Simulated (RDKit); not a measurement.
Input for RDKit: UFF on H3NOPb (SMILES [NH2][Pb][OH]), a point of a torsion scan.

```python
from rdkit import Chem
from rdkit.Chem import AllChem, rdDetermineBonds

blocks = [
'''6

N    -1.21623691   -0.03473304    0.17917980
Pb    0.35974613   -1.21234107    0.97116167
O     1.86377177   -0.15110343   -0.20632987
H    -2.20717712   -0.05916598    0.35773632
H    -1.04603118    0.69407520   -0.49301235
H     2.77148532   -0.42633020   -0.10675966
''',
]
mol = None
for b in blocks:
    f = Chem.MolFromXYZBlock(b)
    rdDetermineBonds.DetermineBonds(f, charge=0)
    mol = f if mol is None else Chem.CombineMols(mol, f)
Chem.SanitizeMol(mol)
print(Chem.MolToSmiles(Chem.RemoveHs(mol)))
ff = AllChem.UFFGetMoleculeForceField(mol, vdwThresh=100.0, ignoreInterfragInteractions=False)
e = ff.CalcEnergy()
print(f'UFF energy {e:.6f} kcal/mol')
```

Output:

```
UFFTYPER: Warning: hybridization set to SP3 for atom 1
UFFTYPER: Unrecognized atom type: Pb3+3 (1)
[H]/[O+]=[Pb-]/[NH2]
UFF energy 4.726488 kcal/mol
```

The run finished, but UFF has no parameters for the atom type given to lead (Pb3+3), so the energy can't be trusted. Bond perception also assigned a charge-separated structure with an O=Pb double bond, not the single-bonded [NH2][Pb][OH].

Cost: very roughly 0.010 core-seconds.
